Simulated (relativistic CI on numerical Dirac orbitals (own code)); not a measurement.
**Radial parameters of Pu II**

Method of calculation: Dirac-Coulomb-Breit CI, separate exchange-only KLI orbitals for each configuration, model QED, valence Slater integrals scaled by 0.85, P86 correlation energy added to each configuration (own radial code, finite nucleus).

Slater integrals F^k, G^k are unscaled and averaged over j, outside the closed core [Rn]; ζ comes from projecting the Hamiltonian with its Breit term on Σ l·s of the shell.

- 5f6 7s: F^2(5f,5f) = 68435, F^4(5f,5f) = 43946, F^6(5f,5f) = 32003, ζ(5f) = 2055.5, G^3(5f,7s) = 4793.7 cm⁻¹; <r>(5f) = 1.43, <r^2>(5f) = 2.617, <r>(7s) = 3.856, <r^2>(7s) = 16.7 (bohr units).
- 5f5 7s2: F^2(5f,5f) = 73815, F^4(5f,5f) = 47772, F^6(5f,5f) = 34909, ζ(5f) = 2238.4 cm⁻¹; <r>(5f) = 1.337, <r^2>(5f) = 2.209 (bohr units).
- 5f7: F^2(5f,5f) = 62632, F^4(5f,5f) = 39870, F^6(5f,5f) = 28927, ζ(5f) = 1849 cm⁻¹; <r>(5f) = 1.547, <r^2>(5f) = 3.183 (bohr units).

Correlation outside the listed configurations is missing or only estimated: errors of thousands of cm⁻¹ between configurations and terms are usual at this charge. Rates and lifetimes follow the computed energies and can be off by large factors. The fine structure of a lone outer electron comes out too small, for d and f at times inverted, and misplaced configurations move strength between like terms.

Averages of the first 7 configurations, taken without configuration mixing, which lowers the lowest level and can move excited configurations by several eV; other configurations of the list can lie among them:

```csv
Configuration,Parity,States,Average energy above the lowest level (eV)
5f6 7s,even,6006,6.1
5f5 7s2,odd,2002,5.7
5f7,odd,3432,10.3
5f4 7s2 7p,odd,6006,13.3
5f6 8s,even,6006,12.0
5f4 7s 8s2,even,2002,26.7
5f5 8s2,odd,2002,21.1
```

Timing: the run behind this took 2.2 s of wall time on one thread (processor not recorded).
